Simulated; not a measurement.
Results of a calculation; reference values are marked as such.
Species: U2+. Configuration: [Rn] 5f4.

Code: a radial shooting solver on a logarithmic mesh with Libxc functionals. Model: scalar-relativistic Kohn-Sham, LDA (Slater exchange, Perdew-Wang correlation), spin-polarised, spherical densities, finite nucleus; open shells are filled with parallel spins first (spin-orbit coupling, left out, can overturn this in heavy ions); Fermi nuclear charge, rms radius 5.8571 fm.

Energy parts (eV):
part                       energy
total                  -760474.34
kinetic                 892783.55
electron-nucleus      -1923268.56
Hartree                 282469.10
exchange-correlation    -12458.43

Orbitals (lengths in bohr, moments of r in powers of bohr; r(90%) holds 90 % of the orbital's charge):
\begin{tabular}{lrrrrr}
orbital & occ. & eigenvalue (eV) & <r^2> & r(90%) & <r^4> \\ \hline
1s down & 1 & -115843.1 & 0.0002623 & 0.0253 & 1.965e-07 \\
1s up & 1 & -115843.1 & 0.0002623 & 0.0253 & 1.965e-07 \\
2s up & 1 & -21671.25 & 0.003918 & 0.0896 & 0.00002690 \\
2s down & 1 & -21671.24 & 0.003917 & 0.0896 & 0.00002690 \\
2p up & 3 & -18028.21 & 0.003498 & 0.0874 & 0.00002443 \\
2p down & 3 & -18028.20 & 0.003498 & 0.0874 & 0.00002443 \\
3s up & 1 & -5478.067 & 0.02509 & 0.217 & 0.0009493 \\
3s down & 1 & -5477.761 & 0.02509 & 0.217 & 0.0009492 \\
3p up & 3 & -4466.153 & 0.02687 & 0.228 & 0.001130 \\
3p down & 3 & -4465.838 & 0.02687 & 0.228 & 0.001130 \\
3d up & 5 & -3583.189 & 0.02237 & 0.214 & 0.0008717 \\
3d down & 5 & -3582.937 & 0.02237 & 0.214 & 0.0008716 \\
4s up & 1 & -1401.320 & 0.1159 & 0.458 & 0.01922 \\
4s down & 1 & -1401.089 & 0.1159 & 0.458 & 0.01922 \\
4p up & 3 & -1070.474 & 0.1353 & 0.498 & 0.02667 \\
4p down & 3 & -1070.262 & 0.1353 & 0.498 & 0.02666 \\
4d up & 5 & -736.2135 & 0.1476 & 0.530 & 0.03355 \\
4d down & 5 & -735.9821 & 0.1476 & 0.530 & 0.03352 \\
4f up & 7 & -381.6505 & 0.1474 & 0.550 & 0.03882 \\
4f down & 7 & -381.3230 & 0.1473 & 0.550 & 0.03872 \\
5s up & 1 & -318.8314 & 0.4982 & 0.943 & 0.3484 \\
5s down & 1 & -317.7424 & 0.4968 & 0.941 & 0.3463 \\
5p up & 3 & -216.4070 & 0.6356 & 1.07 & 0.5781 \\
5p down & 3 & -214.9936 & 0.6332 & 1.07 & 0.5737 \\
5d up & 5 & -108.6276 & 0.8946 & 1.29 & 1.216 \\
5d down & 5 & -106.8548 & 0.8905 & 1.29 & 1.207 \\
6s up & 1 & -59.0678 & 2.452 & 2.11 & 8.641 \\
6s down & 1 & -57.0888 & 2.477 & 2.12 & 8.852 \\
6p up & 3 & -34.8991 & 3.765 & 2.64 & 21.07 \\
6p down & 3 & -33.2885 & 3.851 & 2.68 & 22.19 \\
5f up & 4 & -14.2825 & 2.889 & 2.51 & 18.94 \\
5f down & 0 & -12.4492 & 3.142 & 2.64 & 23.79 \\
\end{tabular}

The highest occupied level is 5f up at -14.282 eV. For comparison, the ionisation energy in NIST's Atomic Spectra Database is 19.8 eV (measured). In exact Kohn-Sham theory the highest level is minus the ionisation energy, but local and semilocal functionals leave it too shallow, through self-interaction and a potential that decays too fast; potentials with the right tail come closer. Summed over all electrons, <r^2> = 58.11 bohr^2, which gives a Langevin (diamagnetic) susceptibility term of -46 x 10^-6 cm^3/mol. The spin density at the nucleus is -12.92 e/bohr^3 (1s 0.03, 2s -1.19, 3s -5.69, 4s 4.40, 5s -28.27, 6s 17.80).

The calculation behind this took 0.45 s (wall time) on one thread (processor not recorded).
